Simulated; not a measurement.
Values are calculated unless marked as measured or tabulated.
Cu4+, 25 electrons, occupied as [Ar] 3d7 (the NIST ground configuration).

Code: a radial shooting solver on a logarithmic mesh with Libxc functionals. Model: scalar-relativistic Kohn-Sham, r2SCAN, spin-unpolarised, spherical densities, finite nucleus; meta-GGA in the generalised Kohn-Sham scheme; Fermi nuclear charge, rms radius 3.8823 fm.

Energy parts (eV):
part                       energy
total                  -44909.147
kinetic                 45584.026
electron-nucleus      -106389.944
Hartree                 17682.798
exchange-correlation    -1786.027

Orbitals (lengths in bohr, moments of r in powers of bohr):
| orbital | occ. | eigenvalue (eV) | <1/r> |
|---|---|---|---|
| 1s | 2 | -8950.027 | 29.15 |
| 2s | 2 | -1145.594 | 6.345 |
| 2p | 6 | -996.8104 | 6.210 |
| 3s | 2 | -187.9302 | 2.031 |
| 3p | 6 | -143.1807 | 1.890 |
| 3d | 7 | -71.1553 | 1.594 |
| 4s | 0 | -46.6485 | 0.6954 |
| 4p | 0 | -36.7807 | 0.6064 |

The highest occupied level is 3d at -71.155 eV. Summed over all electrons, <r^2> = 10.89 bohr^2, which gives a Langevin (diamagnetic) susceptibility term of -8.62 x 10^-6 cm^3/mol. For comparison, the ionisation energy in NIST's Atomic Spectra Database is 80 eV (semi-empirical). In exact Kohn-Sham theory the highest level is minus the ionisation energy, but local and semilocal functionals leave it too shallow, through self-interaction and a potential that decays too fast; potentials with the right tail come closer. The electron density at the nucleus is 2.239e+04 e/bohr^3 (large components only). The density falls to 0.001 e/bohr^3 at r = 2.42 bohr.

Run on one thread of a shared host, so times are rough (Arm Neoverse V2): 0.07 s of CPU time, 0.07 s wall, 13 iterations on 2189 mesh points.

Beside tabulated values, note that spin-unpolarised runs miss the spin-polarisation part of the exchange energy of open shells.
